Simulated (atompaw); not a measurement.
**Building the PAW (atompaw) potential for plutonium (PBE, scalar-relativistic).**

* Element: plutonium
* Generator: atompaw 4.2.0.5
* Type: PAW
* Functional: PBE
* Relativity: scalar-relativistic
* Frozen core: [Xe] 4f14 5d10
* Valence charge: 16
* Reference configuration: 5f5 6s2 6p6 6d1 7s2 7p0
* Partial waves: 6s (bound): rc 1.80 bohr; 7s (bound): rc 2.65 bohr; 6p (bound): rc 2.65 bohr; 7p (bound, empty): rc 2.65 bohr; 6d (bound): rc 2.55 bohr; 6d channel at 0.5 Ry: rc 2.55 bohr; 5f (bound): rc 2.65 bohr; 5f channel at 1.8 Ry: rc 2.65 bohr
* Local potential: vpsmatchnc scheme with l = 4 at 0 Ry, radius 2.55 bohr
* Core correction: smooth core density matched at 2.30 bohr
* Augmentation charge: sinc compensation charge, radius 2.40 bohr; PAW radius 2.65 bohr; waves and projectors: custom polynom2 7 10 vanderbiltortho

All-electron outer shells of the reference configuration (PBE, scalar-relativistic, ld1.x):

```csv
shell,level (eV),outermost node (bohr),outermost maximum (bohr)
5p,-227.43,0.39,0.67
5d,-110.20,0.41,0.76
6s,-52.01,0.75,1.29
6p,-24.68,0.85,1.54
5f,-5.15,0.42,0.98
7s,-4.38,1.67,3.34
6d,-2.19,1.02,2.33
7p,-1.13,2.13,4.86
```

Calculated quality:

```
Cutoffs needed                                           : 35 Ry and 80 Ry (the cutoffs (Ry, on a coarse ladder) from which the occupation-weighted sum of valence levels, in a spherical-Bessel basis at the reference potential, stays within 10 and 1 mRy of its value at 400 Ry)
Ghost test                                               : ghost state, extra bound levels that the all-electron valence spectrum of the same l lacks: s at -14.6 eV; a true bound ghost makes a file unfit for plane-wave use (spherical-Bessel basis up to 400 Ry, 20 bohr box)
Lowest eigenvalue of the overlap operator                : 0.34 (s channel)
Overlap eigenvalues printed by atompaw (projector basis) : 0.216, 0.525, 2.5, 2.55, 210, 8.37e+03, 2.19e+04, 4.7e+05
Share of each valence orbital outside the PAW sphere     : 6s 1 %, 7s 85 %, 6p 7 %, 7p 97 %, 6d 59 %, 5f 4 %
```

Generation and tests took about 21 s on one core of a shared server CPU.
